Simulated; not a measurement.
Ideal-gas functions of CH4OSSi, SMILES `SC1O[SiH2]1` at 400 K and 1 bar, from a frequency run at PBE0-D4/def2-TZVP.

Molar mass 92.2 g/mol, point group C1 (symmetry number 1), electronic degeneracy 1, moments of inertia 39.865, 181.643, 201.015 u Å². Harmonic wavenumbers (cm⁻¹, unscaled): 194, 280, 365, 486, 615, 650, 710, 766, 823, 916, 948, 1039, 1107, 1259, 2263, 2283, 2670, 3141.

Use S(trans) = R[1.5 ln M + 2.5 ln T − 1.1517]; rotational temperatures θ = 24.2544 K / I; S(rot) = R[ln(√π/σ · √(T³/θAθBθC)) + 1.5]; for each mode x = 1.438777 ν̃/T, S = R[x/(eˣ − 1) − ln(1 − e⁻ˣ)] and H = RT x/(eˣ − 1); 1 cm⁻¹ = 0.0119627 kJ/mol; R = 8.31446 J/(mol·K).

By hand: the entropy, in J/(mol·K).

Translation 171.4. Rotation: θ = 0.6084, 0.1335, 0.1207 K, giving 111.2. Vibration, mode by mode: 11.47, 8.60, 6.62, 4.65, 3.22, 2.92, 2.46, 2.10, 1.79, 1.37, 1.25, 0.96, 0.79, 0.50, 0.02, 0.02, 0.01, 0.00, in all 48.8. Electronic 0.0. Sum 331.4 J/(mol·K).

By hand: H − E and G − E in kJ/mol, counted from the electronic energy.

Zero-point energy ½ × 20515 × 0.0119627 = 122.7; thermal vibration 12.2; translation, rotation and pV give 4 RT = 13.3. H − E = 148.2 kJ/mol, and G − E = 148.2 − 400 × 331.4/1000 = 15.6 kJ/mol.

Vibration gives 15 % of the entropy. The sum counts one conformer and one mirror image; others add a mixing term.

Wall-clock times of runs on this molecule (8 atoms): PBE0-D4/def2-TZVP relaxation, 25 s; PBE0-D4/def2-TZVP vibrational analysis, 1.7 min. They ran on 2 threads of Arm Neoverse V2. The hosts were shared with other jobs. The program was a development build.
